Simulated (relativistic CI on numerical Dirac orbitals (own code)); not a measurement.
Method of calculation: Dirac-Coulomb-Breit CI, separate exchange-only KLI orbitals for each configuration, model QED (radiative potential, 1s self-energy scaled to tabulated hydrogen-like ionisation energies up to Z = 110 and extrapolated), unscaled Slater integrals (own radial code, finite nucleus).

Configuration list (outside the closed core [Ar] 3d10): 4s²4p⁶4d¹⁰4f, 4s²4p⁶4d⁹4f², 4s²4p⁵4d¹⁰4f², 4s²4p⁶4d¹⁰5s, 4s²4p⁶4d¹⁰5p, 4s4p⁶4d¹⁰4f², 4s²4p⁶4d⁹4f5s, 4s²4p⁶4d¹⁰5d, 4s²4p⁶4d⁹4f5p, 4s²4p⁶4d¹⁰5f, 4s²4p⁶4d¹⁰5g, 4s²4p⁵4d¹⁰4f5s, 4s²4p⁶4d¹⁰6s, 4s²4p⁶4d⁹4f5f, 4s²4p⁶4d¹⁰6p, 4s²4p⁶4d¹⁰6d, 4s²4p⁶4d¹⁰6f, 4s4p⁶4d¹⁰5s², 4s²4p⁶4d¹⁰7s, 4s²4p⁶4d¹⁰7d, 4s²4p⁶4d¹⁰8s, 4s4p⁶4d¹⁰4f5p. Double excitations out of closed p, d and f shells are left out; levels of such configurations are missing from the list, as are those of other unlisted configurations, and high levels can miss mixing partners.

At this charge energies of transitions that change n are usually good to better than 1 %, and those within a shell (Δn = 0) to a few per cent.

Outline of the computed level scheme of Fl LXVIII. Lowest level of each configuration: 4s²4p⁶4d¹⁰4f ²F°5/2 at 0.000 eV; 4s²4p⁶4d⁹4f² ⁴G5/2 at 394.424 eV.

Some strong electric-dipole decays among the lowest 45 levels: 4s²4p⁶4d⁹4f² ²D3/2 → 4s²4p⁶4d¹⁰4f ²F°5/2 (2.7e+12 s⁻¹); 4s²4p⁶4d⁹4f² ⁴G5/2 → 4s²4p⁶4d¹⁰4f ²F°5/2 (2.0e+12 s⁻¹); 4s²4p⁶4d⁹4f² ⁴G9/2 → 4s²4p⁶4d¹⁰4f ²F°7/2 (2.0e+10 s⁻¹); 4s²4p⁶4d⁹4f² ⁴F5/2 → 4s²4p⁶4d¹⁰4f ²F°5/2 (1.9e+10 s⁻¹); 4s²4p⁶4d⁹4f² ⁴P3/2 → 4s²4p⁶4d¹⁰4f ²F°5/2 (1.9e+10 s⁻¹); 4s²4p⁶4d⁹4f² ²D5/2 → 4s²4p⁶4d¹⁰4f ²F°5/2 (1.7e+10 s⁻¹); 4s²4p⁶4d⁹4f² ⁴F3/2 → 4s²4p⁶4d¹⁰4f ²F°5/2 (1.4e+10 s⁻¹); 4s²4p⁶4d⁹4f² ⁴G7/2 → 4s²4p⁶4d¹⁰4f ²F°5/2 (1.2e+10 s⁻¹).

LS names give the leading component of a level, which can be under half, so a name can repeat, a term be missing and a line seem to break the LS rules.

Timing: the calculation behind this took 2.1 s on one thread of Arm Neoverse V1. The host was shared with other jobs, which can slow a run.
